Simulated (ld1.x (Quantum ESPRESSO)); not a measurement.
Logarithmic derivatives: Pa, TM

protactinium, norm-conserving Troullier–Martins (Kleinman–Bylander form), made with ld1.x (Quantum ESPRESSO) 7.5 (Wu–Cohen, fully relativistic). Core [Xe] 4f14 5d10, reference 5f2 6s2 6p6 6d1 7s1.75 7p0.25. Waves: 6s (bound): rc 1.70 bohr; 6p (bound): rc 3.05 bohr; 5f (bound): rc 2.00 bohr; 6d (bound): rc 2.50 bohr. Local part: the d channel. Core correction: a·sin(br)/r model core, default radius (core density twice the valence density).

Open shells are filled in proportion to 2j + 1 (rel_dist='average').

Occupied shells without a wave of their own: 7p, 7s. They enter only through the test configuration that unscreens the potential, and ld1.x also counts them in the model core charge.

The phase is arctan(r·u′/u) with u = r·R(r), unwrapped; energies in Ry, scanned from -5 to 5 Ry. A pole is an energy at which the radial function vanishes at the test radius. The pseudo phase is shifted by a multiple of π to meet the all-electron one at the reference energy, and phase errors are pseudo minus all-electron; the curves can meet again beyond the range given. Levels narrower than the energy grid can be missing from the lists of poles.

```
channel  radius (bohr)  reference energy (Ry)  poles, all-electron      poles, pseudo  unbroken range about the reference energy with phases within 0.05 rad  phase error 1 Ry above the reference energy (rad)
      s           3.31                  -3.37          -3.33, 1.74  -3.33, 1.10, 4.01                                                             below -0.7                                             -0.000
   p1/2           3.31                  -2.12          -2.04, 2.68        -2.04, 2.47                                                              below 0.1                                             -0.002
   p3/2           3.31                  -1.52          -1.34, 3.44        -1.34, 2.90                                                              below 0.3                                             -0.006
   d3/2           3.31                  -0.22                 0.51               0.58                                       not even at the reference energy                                             +0.017
   d5/2           3.31                  -0.18                 0.63               0.58                                       not even at the reference energy                                             -0.015
   f5/2           3.31                  -0.22          -0.13, 3.23        -0.12, 3.71                                                              below 0.9                                             +0.034
   f7/2           3.31                  -0.17          -0.06, 3.29        -0.06, 3.76                                                              below 0.9                                             +0.035
```

A Bessel basis up to 400 Ry misses an occupied level by 0.03 Ry, so cutoffs and ghosts were not judged. The potential misses its own reference levels by up to 0.3 eV. ld1.x takes every shell without a wave as core, so the model core holds the 7p, 7s electrons as well and exchange and correlation see them twice. This cancels in the reference configuration, but the file is broken for other ones, and its errors say nothing about a proper core correction.

Phases in the p1/2 channel:

```csv
E (Ry),all-electron,pseudo
-5.00,1.423,1.423
-4.48,1.413,1.413
-3.96,1.399,1.399
-3.44,1.379,1.379
-2.92,1.345,1.344
-2.40,1.210,1.209
-1.88,-1.688,-1.688
-1.36,-1.797,-1.798
-0.84,-1.882,-1.885
-0.32,-2.037,-2.048
0.20,-2.525,-2.594
0.72,-3.900,-4.000
1.24,-4.429,-4.465
1.76,-4.590,-4.613
2.28,-4.670,-4.690
2.80,-4.723,-4.746
3.32,-4.768,-4.798
3.84,-4.815,-4.861
4.36,-4.876,-4.972
4.88,-4.984,-5.306
```

The calculation behind this took 3.8 s of wall time on one thread (processor not recorded).
